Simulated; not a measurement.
**Which method gave which barrier?**

Saddle point of CH6GeOS, singlet (CH₆GeOS ([CH3][O][GeH2][SH]) → GeH₄S ([SH2][GeH2]) + CH₂O ([CH2][O]); bonds formed: S2–H5; bonds broken: Ge1–O3, C4–H5), PBE0-D4/def2-TZVP structure:

Ge1  (-1.233, -1.170, 0.129)
S2  (1.054, -1.066, 0.465)
O3  (-0.911, 0.983, -1.004)
C4  (0.251, 1.429, -0.894)
H5  (1.058, 0.253, -0.248)
H6  (-1.671, -0.818, 1.589)
H7  (-1.195, -2.747, 0.170)
H8  (1.205, -0.393, 1.619)
H9  (0.511, 2.110, -0.066)
H10  (0.932, 1.419, -1.761)
(Å)

Basis: def2-TZVPP, with def2-QZVPP for the basis limit; cores frozen in the correlated methods. Filled d shells of the heavier atoms are correlated. The def2 sets are not built for correlating such inner shells, so the correlated values are less sure here. B3LYP uses VWN-RPA correlation. Extrapolation: Hartree–Fock as exp(−7.88 √X), correlation as X^−2.97. Four methods, as single points on the PBE0-D4 structures, gave these electronic barriers from the start structure: 68.32, 80.19, 90.86, 122.06 kcal/mol.

(1) The methods were, in alphabetical order, B3LYP-D4, BLYP-D4, HF, MP2. Which gave which? (A judgement: the text doesn't fix the answer.)

The T1 diagnostic stays at or below 0.018. The restricted Hartree–Fock reference is unstable towards an unrestricted one at one or more of these structures.

Results:

(1) By the calculation: BLYP-D4 68.32; B3LYP-D4 80.19; MP2 90.86; HF 122.06 kcal/mol. For comparison, CCSD(T) at an estimated basis limit (MP2 extrapolated from triple and quadruple zeta, plus CCSD(T) − MP2 in triple zeta) gives 89.80 kcal/mol.

Labels in which every atom is bracketed show which atoms are joined, not bond orders.

For scale, one of the runs: CCSD(T)/def2-TZVPP, 236 basis functions, launched by `dft run in.yaml --threads 8 --pin off --events-out ev --progress --plain --max-ram 19148MiB`. The run took 42 s on 8 CPU threads of an Intel Xeon Platinum 8375C (shared host), with 4.4 GiB of host memory at its peak.
